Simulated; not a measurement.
Kinetic energies: the exact non-interacting value of the Kohn-Sham orbitals and orbital-free approximations, as 100 (|E| - |E exact|)/|E exact|, negative where the magnitude is too small. Species: Ne [Ne]; Eu [Xe] 4f7 6s2; Ge4+ [Ar] 3d10; Og [Rn] 5f14 6d10 7s2 7p6; Kr [Kr]. All-electron calculation, non-relativistic Kohn-Sham, PBE, spin-polarised, spherical densities, point nucleus. Program: a radial shooting solver on a logarithmic mesh with Libxc functionals. Every spin shell is full or empty, so the densities are truly spherical. Functionals are evaluated on that one density, not self-consistently.

functional            Ne       Eu     Ge4+       Og       Kr
exact (hartree)  128.563  10423.3  2071.59  46322.7  2751.84
Thomas-Fermi       -8.55    -5.02    -6.18    -4.08    -5.87
von Weizsacker    -29.74   -61.51   -51.61   -68.94   -53.66
TF + vW           +61.71   +33.48   +42.20   +26.98   +40.47
TF + vW/9          -0.74    -0.74    -0.81    -0.63    -0.72
TF + vW/5          +5.50    +2.68    +3.50    +2.13    +3.40
APBEK              -0.03    +0.03    +0.03    +0.04    +0.12
revAPBEK           +0.45    +0.19    +0.27    +0.15    +0.33
Perdew 92          -0.73    -0.73    -0.79    -0.62    -0.71
Thakkar            -0.21    -0.73    -0.52    -0.89    -0.48
Pearson            -2.53    -0.93    -1.22    -0.74    -1.06
LKT               +36.57   +17.47   +22.89   +13.75   +21.78
PG1               +30.04   +13.66   +18.14   +10.68   +17.20
DePristo-Kress     -0.41    -0.20    -0.15    -0.21    -0.07

Time and hardware: 5 timed runs behind this took 0.16 to 0.54 s of wall time each (median 0.27 s), on one thread (processor not recorded).
